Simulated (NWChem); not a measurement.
```tsv
	SMILES	formula	geometry optimised at
A	[Cl][K]	KCl	PBE0/def2-SVP
B	c1ncccn1	C4H4N2	PBE0/def2-SVP
C	[Si]=S	SiS, singlet	PBE0-D3(BJ)/def2-TZVP
D	[Mg]	Mg	none
```

Question: Rank by vertical ionisation energy (ΔSCF), lowest first, as NWChem gives it at B3LYP/6-31+G*.

Answer: D (7.75 eV), A (8.79 eV), B (9.59 eV), C (10.51 eV)
